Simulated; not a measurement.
Calculated with an electronic-structure code (gas phase, PBE0-D4/def2-TZVP geometries, no zero-point term in ΔE). CCSD(T)/CBS is the MP2 limit (def2-TZVPP, def2-QZVPP) plus CCSD(T) − MP2 in def2-TZVPP, frozen cores. DFT in def2-TZVPP. HSE06 is defined as in plane-wave codes. def2 core potentials past Kr. For Ga, W outer-core shells are correlated without core-valence functions, which leaves a few kJ/mol of doubt a bond. Scalar relativity is left out up to krypton. One conformer a species, not always the lowest.

`C[N](C)[GaH2]` + `[NH2][W]([OH])(=[S])=[S]` → `C[O][W]([NH2])(=[S])=[S]` + `C[NH][GaH2]`  (substitution at a C–N bond)

CCSD(T)/CBS gives +17.5 kJ/mol.

Q: Another level gave +15.6 kJ/mol. Which?
A. HF/def2-TZVPP
B. LDA (SPW92)/def2-TZVPP
C. HSE06/def2-TZVPP
D. BHLYP-D4/def2-TZVPP

A: C. HSE06 15.6, BHLYP-D4 10.1, LDA (SPW92) 22.8, HF/def2-TZVPP 3.1 kJ/mol.

Largest T1 diagnostic among the species: 0.022, so the coupled-cluster value is less sure than usual.

Leaving LDA and LC-ωPBE aside and taking each functional with its dispersion term where it has one, the values, not all of them listed here, spread over 8.6 kJ/mol, from BHLYP-D4 to revPBE-D4. LDA lies +7.5 kJ/mol from PBE without D4. In def2-TZVPP, CCSD(T) changes the Hartree–Fock value by +12.9 kJ/mol (the triples alone add +0.6 kJ/mol) and MP2 changes it by +14.6 kJ/mol.

CCSD(T)/CBS has its own doubt, a few kJ/mol and more with outer-core shells, so smaller differences from it don't rank the levels.

Wall times of runs on species here (8 to 12 atoms): revPBE-D4/def2-TZVPP single point (4 runs), 1.3 to 2.8 s each; PBE0-D4/def2-TZVPP single point (4 runs), 1.9 to 4.3 s each; MP2/def2-QZVPP single point (2 runs), 22 to 47 s each; CCSD(T)/def2-TZVPP single point (4 runs), 46 s to 10 min each. They ran on 4 to 8 threads of Arm Neoverse V1. The hosts were shared with other jobs. The program was a development build.
